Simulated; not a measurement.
Reactions of C$_{2}$H$_{7}$GeN, SMILES `C=[C](N)[GeH3]`.

Isolated molecules relaxed with PBE0-D4/def2-TZVP; ΔE leaves out vibrations. CCSD(T)/CBS adds triple-zeta CCSD(T) − MP2 to the extrapolated MP2 energy (def2 sets, frozen cores). This one scheme is used for every species. DFT in def2-TZVPP. For Br, Ge outer-core shells are correlated without core-valence functions, which leaves a few kJ/mol of doubt a bond. Scalar relativity is left out up to krypton. One conformer a species, not always the lowest.

| reaction | PBE0-D4 (eV) | ωB97M-V (eV) | CCSD(T)/CBS(def2) (eV) |
| --- | --- | --- | --- |
| `C=[C](N)[GeH3]` + `OCF` → `C=C(N)OCF` + GeH₄ | 0.32 | 0.30 | 0.41 |
| `C=[C](N)[GeH3]` → `N=C[CH2][GeH3]` | -0.09 | -0.11 | -0.13 |
| `C=[C](N)[GeH3]` → `C/N=[CH]\[GeH3]` | 0.41 | 0.39 | 0.38 |
| `C=[C](N)[GeH3]` + HBr → `C=[C]([GeH3])Br` + NH₃ | 0.07 | 0.03 | -0.05 |

Largest T1 diagnostic: 0.012, for `C/N=[CH]\[GeH3]`.

Wall times of runs on species here: CCSD(T)/def2-TZVPP single point (9 runs), 0.89 s to 5.3 min each. They ran on 2 to 4 threads of various AMD EPYC and Arm Neoverse processors (where recorded). Some shared hosts; development build.
